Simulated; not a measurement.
Gas-phase electronic energies from the program, PBE0-D4/def2-TZVP geometries. CCSD(T)/CBS adds triple-zeta CCSD(T) − MP2 to the extrapolated MP2 energy (def2 sets, frozen cores). Double bonds are as drawn, so ΔE can hold a change between cis and trans. Functionals use def2-TZVPP.

Reaction (formal exchange of groups at the Si–C bond): `F[C@H]1O[C@H]1[SiH3]` + `C/C=N/C` → `C/N=C(\C)[SiH3]` + `FC1CO1`

```csv
level,ΔE (eV)
ωB97M-V,0.18
HF/def2-TZVPP,0.25
SCS-MP2/def2-TZVPP,0.18
CCSD/CBS(def2),0.18
```

What does CCSD(T)/CBS give? (An estimate is asked.)

The calculation gave: +0.17 eV. The listed levels differ from it by 0.01, 0.08, 0.01, 0.01 eV.

Largest T1 diagnostic among the species: 0.013.

The D4 term adds −0.05 eV with B3LYP and −0.03 eV with PBE0; it sums over pairs of atoms, weighted by their polarisabilities, and B3LYP, whose exchange is more repulsive, gets the larger term. In def2-TZVPP, CCSD(T) changes the Hartree–Fock value by −0.08 eV (the triples alone add −0.01 eV) and MP2 changes it by −0.08 eV.

B3LYP here is the variant with VWN-RPA as its local correlation; programs differ in this.

CCSD(T)/CBS has its own doubt, a few kJ/mol and more with outer-core shells, so smaller differences from it don't rank the levels.

Wall-clock times of runs on species here (7 to 14 atoms): PBE0-D4/def2-TZVPP single point (4 runs), 1.9 to 3.5 s each on 2 to 4 threads; PBE0-D4/def2-TZVP vibrational analysis (2 runs), 99 s to 2.5 min each on 2 threads. They ran on Arm Neoverse V1 or Arm Neoverse V2 (where recorded). Some hosts were shared, so the times are rough. The program was a development build.
